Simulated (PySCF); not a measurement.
From HF to CCSD(T): MAt along group 13

HF and CCSD(T) in PySCF with def2-SVP on every atom (core potentials on In, Tl, At), for the lowest determinant that a PBE0 search found; no spin–orbit coupling.

```tsv
molecule	state (unpaired electrons)	HF Re (Å)	HF ωe (cm⁻¹)	HF De (eV)	CCSD(T) Re (Å)	CCSD(T) ωe (cm⁻¹)	CCSD(T) De (eV)
BAt	singlet (closed shell)	2.250	536	1.86	2.243	538	3.13
AlAt	singlet (closed shell)	2.669	284	2.58	2.648	295	3.43
GaAt	singlet (closed shell)	2.718	187	2.43	2.688	197	3.27
InAt	singlet (closed shell)	2.912	147	2.37	2.887	155	3.15
TlAt	singlet (closed shell)	2.999	118	2.29	?	?	?
```

Q: Estimate the CCSD(T) values of TlAt by adding the mean shift from HF to CCSD(T) of the other rows, and compare with the calculation.

A: The mean shifts are -2.1 pm, +8 cm⁻¹ and +0.93 eV, which give 2.978 Å, 126 cm⁻¹ and 3.22 eV. CCSD(T)/def2-SVP gives Re = 2.967 Å, ωe = 126 cm⁻¹, De = 3.07 eV.

Q: What are the mean differences of HF from CCSD(T) over the whole series?

A: Re +2.3 pm, ωe -8 cm⁻¹, De -0.90 eV.

In a basis of this size CCSD(T) is itself not converged; it tends to give bonds that are too long and too weak.

Correlated steps freeze the inner cores (5 to 13 orbitals); shallow outer-core shells are correlated. Correlated levels converge slowly with the basis: in double zeta they bind strong bonds too weakly, by up to about 1 eV, and carry superposition errors of some tenths. Spin–orbit coupling is left out, which matters for elements this heavy, above all for dissociation energies. Where the molecule has an RHF reference, its open-shell atoms are computed with UHF.
